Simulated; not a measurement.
Problem. The mean radii <r> (bohr) of the occupied orbitals of an atom or ion are listed with their occupations. Method: scalar-relativistic Kohn-Sham, LDA (Slater exchange, Perdew-Wang correlation), spin-polarised, spherical densities, finite nucleus; Fermi nuclear charge, rms radius of each element as measured or else 0.836 A^(1/3) + 0.57 fm; computed with a radial shooting solver on a logarithmic mesh with Libxc functionals.

| orbital | occ. | <r> |
|---|---|---|
| 1s up | 1 | 0.01016 |
| 1s down | 1 | 0.01016 |
| 2s up | 1 | 0.04265 |
| 2s down | 1 | 0.04265 |
| 2p up | 3 | 0.04256 |
| 2p down | 3 | 0.04256 |
| 3s up | 1 | 0.1111 |
| 3s down | 1 | 0.1111 |
| 3p up | 3 | 0.1202 |
| 3p down | 3 | 0.1202 |
| 3d up | 5 | 0.1107 |
| 3d down | 5 | 0.1107 |
| 4s up | 1 | 0.2372 |
| 4s down | 1 | 0.2372 |
| 4p up | 3 | 0.2649 |
| 4p down | 3 | 0.2649 |
| 4d up | 5 | 0.2735 |
| 4d down | 5 | 0.2735 |
| 4f up | 7 | 0.2602 |
| 4f down | 7 | 0.2602 |
| 5s up | 1 | 0.4696 |
| 5s down | 1 | 0.4696 |
| 5p up | 3 | 0.5418 |
| 5p down | 3 | 0.5417 |
| 5d up | 5 | 0.6138 |
| 5d down | 5 | 0.6137 |
| 6s up | 1 | 0.9747 |
| 6s down | 1 | 0.9737 |
| 5f up | 7 | 0.7526 |
| 5f down | 7 | 0.7517 |
| 6p up | 3 | 1.230 |
| 6p down | 3 | 1.227 |
| 7s up | 1 | 2.631 |
| 6d up | 5 | 1.940 |
| 6d down | 4 | 1.944 |

Name the element and its charge. Open shells, if any, are filled with parallel spins first.

Solution. Z = 110, darmstadtium, charge 0: Ds in [Rn] 5f14 6d9 7s1. The 1s radius gives Z: for a bare nucleus <r> = (2 gamma + 1)/(2Z) with gamma = sqrt(1 - (Z/c)^2), 0.009967 bohr for Z = 110, and screening makes it slightly larger (0.01016 here). The occupations add up to 110, and the charge is Z minus that.

Timing: the run behind this needed 0.36 s of wall time on one thread (processor not recorded).
